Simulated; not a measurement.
A set of 12 reactions (group exchange), with CCSD(T)/CBS values in kJ/mol:

```tsv
reaction	ΔE
`C[Si](C)(C)[CH2][Ga]([F])[Cl]` + CH₃OH → `C[Si](C)(C)C` + `O[CH2][Ga]([F])[Cl]`	43.1
`BCB(N)[SiH3]` + `[F][GeH2][SiH3]` → `[F][GeH2][SiH2][SiH3]` + `BCBN`	-26.1
`C=NB[SeH]` + `C1OCS1` → `[SeH]C1OCS1` + `BN=C`	88.0
`B[SiH](F)I` + `COC(O)S` → `F[SiH](S)I` + `BC(O)OC`	-118.5
`C/C=[C](\N)[AlH2]` + `N[SiH2]NCO` → `N[SiH2]N[CH2][AlH2]` + `C/C=C(\N)O`	27.7
`N[SiH2]N[CH2][AlH2]` + `[OH][SnH3]` → `[OH][SnH2][AlH2]` + `CN[SiH2]N`	-62.3
`Cl[SiH2][SiH]1CC1` + `OCBF` → `OCB(F)[SiH2]Cl` + `C1C[SiH2]1`	36.7
`C=[CH][GaH2]` + `[AlH2][SiH2][SiH3]` → `[AlH2][SiH2][SiH2][GaH2]` + `C=C`	-28.7
`C=CBCl` + `C1=C[SiH2]1` → `C=CC1=C[SiH2]1` + `BCl`	31.4
`[NH2][GeH2][CH]=S` + `C=O` → `[NH2][GeH2][CH]=O` + `C=S`	15.3
`C#CCCCCC` + `CCC` → `C#CCCCCCCC` + CH₄	-7.1
`C=C(F)BC` + `CNC=[Se]` → `CBNC=[Se]` + `C=C(C)F`	-132.0
```

Isolated molecules relaxed with PBE0-D4/def2-TZVP; ΔE leaves out vibrations. CCSD(T)/CBS is the MP2 limit (def2-TZVPP, def2-QZVPP) plus CCSD(T) − MP2 in def2-TZVPP, frozen cores. This one scheme is used for every species. Double bonds are as drawn, so ΔE can hold a change between cis and trans. DFT in def2-TZVPP. B3LYP here is the variant with VWN-RPA as its local correlation; programs differ in this. Elements past krypton have def2 core potentials. For Ga, Ge, I, Se, Sn outer-core shells are correlated without core-valence functions, which leaves a few kJ/mol of doubt a bond. Scalar relativity is left out up to krypton. One conformer a species, not always the lowest. Close contacts that the SMILES don't draw, and that count in the energies: I···B 2.62 Å in `B[SiH](F)I`; O···B 1.65 Å in `BC(O)OC`.

(1) Give the mean, mean absolute and largest difference (level minus CCSD(T)/CBS, kJ/mol) for: PBE-D4, PBE0-D4, B3LYP-D4, ωB97X-V, ωB97M-V, B2PLYP, PBE, PBE0, B3LYP, MP2/def2-TZVPP, HF/def2-QZVPP, MP2/def2-QZVPP, SCS-MP2/def2-QZVPP, MP2/CBS(def2). (An estimate is asked.)

The largest T1 diagnostic in the set is 0.017, for `CBNC=[Se]` (customary mark 0.02).

CCSD(T)/CBS is a level of theory with its own doubt, and the functionals carry their triple-zeta basis error, so these figures describe this set and don't rank the functionals.

## Answers

(1) Computed: 
| level | mean | mean absolute | largest |
| --- | --- | --- | --- |
| PBE-D4 | -3.0 | 5.6 | -13.5 |
| PBE0-D4 | -1.7 | 3.8 | -10.7 |
| B3LYP-D4 | -1.8 | 3.4 | -7.8 |
| ωB97X-V | -0.6 | 3.4 | -6.7 |
| ωB97M-V | -0.8 | 3.9 | 9.5 |
| B2PLYP | -1.3 | 2.6 | -10.5 |
| PBE | -3.5 | 6.3 | -19.4 |
| PBE0 | -2.1 | 4.8 | -12.9 |
| B3LYP | -2.6 | 4.1 | -18.8 |
| MP2/def2-TZVPP | 0.7 | 3.1 | -7.0 |
| HF/def2-QZVPP | 1.0 | 5.3 | 15.9 |
| MP2/def2-QZVPP | 0.8 | 2.9 | -6.9 |
| SCS-MP2/def2-QZVPP | 0.8 | 2.3 | 7.5 |
| MP2/CBS(def2) | 0.7 | 2.7 | -6.8 |

Wall times of runs on species here (4 to 25 atoms): PBE-D4/def2-TZVPP single point (47 runs), 0.3 to 14 s each on 2 to 4 threads, plus one NVIDIA H100 GPU for 4 of the runs; B3LYP-D4/def2-TZVPP single point (47 runs), 0.4 to 40 s each on 2 to 4 threads, plus one NVIDIA H100 GPU for 4 of the runs; B97M-V/def2-TZVPP single point (36 runs), 1 to 22 s each on 2 to 4 threads, plus one NVIDIA H100 GPU for 4 of the runs; wB97M-V/def2-TZVPP single point (47 runs), 0.9 to 46 s each on 2 to 4 threads, plus one NVIDIA H100 GPU for 4 of the runs; PBE0-D4/def2-TZVP relaxation (47 runs), 0.85 s to 3.9 min each on 2 to 4 threads, plus one NVIDIA H100 GPU for 4 of the runs; PBE0-D4/def2-TZVP vibrational analysis (32 runs), 1.7 s to 7.5 min each on 2 to 4 threads. They ran on various AMD EPYC, Arm Neoverse and Intel Xeon processors (where recorded). Some hosts and some GPUs were shared with other jobs. The program was a development build.
